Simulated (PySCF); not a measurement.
C$_{6}$H$_{5}$, charge +1, singlet, geometry from GFN2-xTB (a state made from the parent by changing its charge). Base run: CCSD(T)/STO-3G run with PySCF.

Input for PySCF:
```python
from pyscf import gto, scf, cc

mol = gto.Mole()
mol.atom = '''
    C    -1.20625571    0.30686346    0.01768822
    C    -0.47037511    1.40125300    0.00954867
    C     0.89466640    1.01448359   -0.01054969
    C     1.25177523   -0.31844333   -0.01835571
    C     0.30117292   -1.31869719   -0.00698579
    C    -1.08274824   -1.00614870    0.01322593
    H    -0.76997613    2.43505510    0.01592288
    H     1.62193312    1.81476787   -0.01917587
    H     2.30089124   -0.58533149   -0.03373968
    H     0.55764352   -2.36923774   -0.01278488
    H    -1.83990468   -1.77111870    0.02234774
'''
mol.basis = 'sto-3g'
mol.charge = 1
mol.verbose = 5
mol.build()

mf = scf.RHF(mol)
mf.kernel()

mycc = cc.CCSD(mf)
mycc.kernel()
et = mycc.ccsd_t()
print('E(CCSD(T)) = %.10f' % (mycc.e_tot + et))
mf.analyze()
```

Each row names what was changed in the base input (with any setting that the change needs).

| change | ΔE vs base (mEh) | MP2 correlation (Eh) | CC correlation without the perturbative part (Eh) | basis functions |
|---|---|---|---|---|
| base | 0.000 | -0.35004 | -0.41443 | 35 |
| method = cisd | 76.716 | - | - | 35 |
| cart = on | 0.000 | -0.35004 | -0.41443 | 35 |
| frozen = 5 | 2.119 | -0.34767 | -0.41237 | 35 |
| cc.direct = True | 0.000 | -0.35004 | -0.41443 | 35 |
| cc.conv_tol = 1e-5 | 0.000 | -0.35004 | -0.41443 | 35 |
| cc.diis_space = 3 | 0.001 | -0.35004 | -0.41443 | 35 |
| frozen = 6 | 2.550 | -0.34719 | -0.41195 | 35 |
| cc.level_shift = 0.2 | 0.000 | -0.35004 | -0.41443 | 35 |
| method = ccsd | 12.091 | -0.35004 | -0.41443 | 35 |
